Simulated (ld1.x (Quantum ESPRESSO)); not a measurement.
## Pseudopotential generation for W (Z = 74): PAW, PBEsol, scalar-relativistic.

The input file (ld1.x (Quantum ESPRESSO) 7.5):

```
&input
   title='W', zed=74., rel=1, dft='PBESOL', iswitch=3,
   config='[Xe] 4f14 5d4 6s1 6p1',
   nld=4, rlderiv=3.25, eminld=-5.0, emaxld=5.0, deld=0.02
 /
 &inputp
   pseudotype=3, lpaw=.true., tm=.true., lloc=-1, rcloc=1.75,
   nlcc=.false.,
   which_augfun='GAUSS', rmatch_augfun=0.70,
   file_pseudopw='W.UPF', file_wfcaegen='ae.wfc', file_wfcncgen='nc.wfc', file_beta='beta', file_chi='chi', file_wfcusgen='us.wfc'
 /
8
6S  1  0   1.00   0.00  2.55  3.00  0.0
6S  1  0   0.00   4.20  2.55  3.00  0.0
6P  2  1   1.00   0.00  2.60  2.75  0.0
6P  2  1   0.00   0.20  2.60  2.75  0.0
5D  3  2   4.00   0.00  1.85  2.60  0.0
5D  3  2   0.00   0.20  1.85  2.60  0.0
4F  4  3  14.00   0.00  0.65  0.70  0.0
4F  4  3   0.00   2.60  0.65  0.70  0.0
 &test
   configts(1)='4f14 5d4 6s1 6p1'
 /
```

Command:

```bash
ld1.x < W.in > W.out
```

Output (shortened: banner, matrices, multipoles, cross overlaps and the repeated all-electron block are left out):

```
Program LD1 v.7.5
     --------------------------- All-electron run ----------------------------

     W
     scalar relativistic calculation

     atomic number is 74.00
     dft =PBESOL   lsd =0 sic =0 latt =0  beta=0.20 tr2=1.0E-14
     Exchange-correlation= PBESOL
                           (   1   4  10   8   0   0   0)
     mesh =1273 r(mesh) =  99.08072 a.u. xmin = -7.00 dx = 0.01250
     1 Ry =  13.60569312 eV, c = 137.03599908

     n l     nl                  e(Ry)          e(Ha)          e(eV)
     1 0     1S 1( 2.00)     -5106.2594     -2553.1297    -69474.1987
     2 0     2S 1( 2.00)      -881.4444      -440.7222    -11992.6625
     2 1     2P 1( 6.00)      -770.9094      -385.4547    -10488.7568
     3 0     3S 1( 2.00)      -203.0766      -101.5383     -2762.9983
     3 1     3P 1( 6.00)      -170.3502       -85.1751     -2317.7326
     4 0     4S 1( 2.00)       -41.9640       -20.9820      -570.9493
     4 1     4P 1( 6.00)       -31.2293       -15.6147      -424.8967
     3 2     3D 1(10.00)      -132.7101       -66.3551     -1805.6133
     5 0     5S 1( 2.00)        -5.9327        -2.9663       -80.7179
     5 1     5P 1( 6.00)        -3.2952        -1.6476       -44.8336
     4 2     4D 1(10.00)       -17.6303        -8.8152      -239.8725
     4 3     4F 1(14.00)        -2.5609        -1.2805       -34.8432
     5 2     5D 1( 4.00)        -0.4357        -0.2179        -5.9284
     6 0     6S 1( 1.00)        -0.4993        -0.2497        -6.7934
     6 1     6P 1( 1.00)        -0.1556        -0.0778        -2.1171

     final scf error:  8.8E-16 reached in  31 iterations

     Etot =  -32275.203576 Ry,  -16137.601788 Ha, -439126.515339 eV

     Ekin =   35566.683510 Ry,   17783.341755 Ha,  483909.381242 eV
     Encl =  -79809.193306 Ry,  -39904.596653 Ha,-1085859.392520 eV
     Eh   =   12603.056584 Ry,    6301.528292 Ha,  171473.320297 eV
     Exc  =    -635.750364 Ry,    -317.875182 Ha,   -8649.824357 eV

     normalization and overlap integrals

     s(1S/1S) =  1.000000  <r> =   0.0183  <r2> =    0.0005  r(max) =   0.0115
     s(2S/2S) =  1.000000  <r> =   0.0776  <r2> =    0.0071  r(max) =   0.0653
     s(2P/2P) =  1.000000  <r> =   0.0694  <r2> =    0.0059  r(max) =   0.0541
     s(3S/3S) =  1.000000  <r> =   0.2011  <r2> =    0.0462  r(max) =   0.1842
     s(3P/3P) =  1.000000  <r> =   0.2014  <r2> =    0.0470  r(max) =   0.1842
     s(4S/4S) =  1.000000  <r> =   0.4496  <r2> =    0.2282  r(max) =   0.4204
     s(4P/4P) =  1.000000  <r> =   0.4781  <r2> =    0.2601  r(max) =   0.4419
     s(3D/3D) =  1.000000  <r> =   0.1824  <r2> =    0.0390  r(max) =   0.1490
     s(5S/5S) =  1.000000  <r> =   1.0668  <r2> =    1.2791  r(max) =   0.9593
     s(5P/5P) =  1.000000  <r> =   1.2486  <r2> =    1.7690  r(max) =   1.0870
     s(4D/4D) =  1.000000  <r> =   0.5115  <r2> =    0.3032  r(max) =   0.4531
     s(4F/4F) =  1.000000  <r> =   0.6078  <r2> =    0.4645  r(max) =   0.4310
     s(5D/5D) =  1.000000  <r> =   2.0198  <r2> =    4.9527  r(max) =   1.4858
     s(6S/6S) =  1.000000  <r> =   3.1002  <r2> =   10.9493  r(max) =   2.6076
     s(6P/6P) =  1.000000  <r> =   4.5174  <r2> =   23.7661  r(max) =   3.6090

     ------------------------ End of All-electron run ------------------------

     --------------------- Generating PAW atomic setup --------------------

      Generating local potential from pseudized AE potential:
      Matching radius rcloc =   1.7500

      Local pseudo, rcloc= 1.770 Estimated cut-off energy=     7.99 Ry

      Computing core charge for PAW:

       r > 0.49 : true rho core
       r < 0.49 : rho core = a sin(br)/r    a= 133.27  b=   4.80

      Integrated core pseudo-charge :  29.82
      Wfc-us  6S rcutus= 2.992  Estimated cut-off energy=     5.21 Ry
      Wfc-us  6S rcutus= 2.992  Estimated cut-off energy=     5.24 Ry
      Wfc-us  6P rcutus= 2.776  Estimated cut-off energy=     9.15 Ry
      Wfc-us  6P rcutus= 2.776  Estimated cut-off energy=     9.54 Ry
      Wfc-us  5D rcutus= 2.575  Estimated cut-off energy=    17.60 Ry
      Wfc-us  5D rcutus= 2.575  Estimated cut-off energy=    24.64 Ry
      Wfc-us  4F rcutus= 0.702  Estimated cut-off energy=   318.67 Ry
      Wfc-us  4F rcutus= 0.702  Estimated cut-off energy=   358.11 Ry

     Required augmentation: GAUSS   radius:    0.700000
     Message from routine us2paw:
     GAUSS augmentation functions are ususally harder than BESSEL; use BESSEL instead unless you have discontinuity in local potential

     Estimated PAW energy = -989.666593 Ryd

     ------------------- End of pseudopotential generation -------------------

     Computing logarithmic derivative in   3.24529
     Computing logarithmic derivative in   3.24529
     Computing the partial wave expansion
     R is outside the sphere for l=    0 j= 0.00
     R is outside the sphere for l=    0 j= 0.00
     R is outside the sphere for l=    1 j= 0.00
     R is outside the sphere for l=    1 j= 0.00
     R is outside the sphere for l=    2 j= 0.00
     R is outside the sphere for l=    2 j= 0.00
     R is outside the sphere for l=    3 j= 0.00
     R is outside the sphere for l=    3 j= 0.00

     ---------------------- Testing the pseudopotential ----------------------

     W
     scalar relativistic calculation

     atomic number is 74.00   valence charge is 20.00
     dft = SLA  PW   PSX  PSC   lsd =0 sic =0 latt =0  beta=0.20 tr2=1.0E-14
     mesh =1273 r(mesh) =  99.08072 xmin = -7.00 dx = 0.01250

     n l     nl             e AE (Ry)        e PS (Ry)    De AE-PS (Ry)
     4 3     4F   1(14.00)       -2.56093       -2.56134        0.00041
     3 2     5D   1( 4.00)       -0.43573       -0.43660        0.00087
     1 0     6S   1( 1.00)       -0.49930       -0.49765       -0.00165
     2 1     6P   1( 1.00)       -0.15561       -0.15561        0.00000

     eps = 1.7E-15  iter = 15

     Etot =  -32275.203576 Ry,  -16137.601788 Ha, -439126.515339 eV
     Etotps =  -989.666342 Ry,    -494.833171 Ha,  -13465.096543 eV

     Ekin =    1069.347025 Ry,     534.673513 Ha,   14549.207471 eV
     Encl =   -1819.637938 Ry,    -909.818969 Ha,  -24757.435382 eV
     Ehrt =     396.386607 Ry,     198.193304 Ha,    5393.114533 eV
     Ecxc =    -635.762036 Ry,    -317.881018 Ha,   -8649.983165 eV

     ---------------------- End of pseudopotential test ----------------------
```

Note: ghost state, extra bound levels that the all-electron valence spectrum of the same l lacks: p at -35.4 eV (s not tested). A true bound ghost makes a file unfit for plane-wave use. Its overlap operator is not positive definite in a basis up to 400 Ry (lowest eigenvalue s -0.06), so the file is unfit for use: the generalised eigenproblem breaks down once the basis is large enough, and its test numbers describe a broken file.

Generation and configuration tests took about 2.1 s on one core of a shared server CPU.

Transferability test of the new file with ld1.x, input:

```
&input
   title='W', zed=74., rel=1, dft='PBESOL', iswitch=2,
   config='[Xe] 4f14 5d4 6s1 6p1'
 /
 &test
   file_pseudo='W.UPF', nconf=8,
   configts(1)='4f14 5d4 6s1 6p1',
   configts(2)='4f14 5d4 6s2 6p0',
   configts(3)='4f14 5d4 6s1 6p0',
   configts(4)='4f14 5d4 6s0 6p0',
   configts(5)='4f14 5d4.5 6s1.5 6p0',
   configts(6)='4f13 5d4 6s2 6p0',
   configts(7)='4f14 5d5 6s1 6p0',
   configts(8)='4f14 5d5 6s0 6p0'
 /
```

```bash
ld1.x < W.test.in > W.test.out
```

Pseudopotential blocks of its output, shortened (energy terms left out):

```
     ---------------------- Testing the pseudopotential ----------------------

     n l     nl             e AE (Ry)        e PS (Ry)    De AE-PS (Ry)
     4 3     4F   1(14.00)       -2.56093       -2.56134        0.00041
     3 2     5D   1( 4.00)       -0.43573       -0.43660        0.00087
     1 0     6S   1( 1.00)       -0.49930       -0.49765       -0.00165
     2 1     6P   1( 1.00)       -0.15561       -0.15561        0.00000

     eps = 2.1E-15  iter = 15

     Etot =  -32275.203576 Ry,  -16137.601788 Ha, -439126.515339 eV
     Etotps =  -989.666342 Ry,    -494.833171 Ha,  -13465.096544 eV

     ---------------------- End of pseudopotential test ----------------------
```

The test run then stopped with an error in new_paw_hamiltonian: “negative rho”.
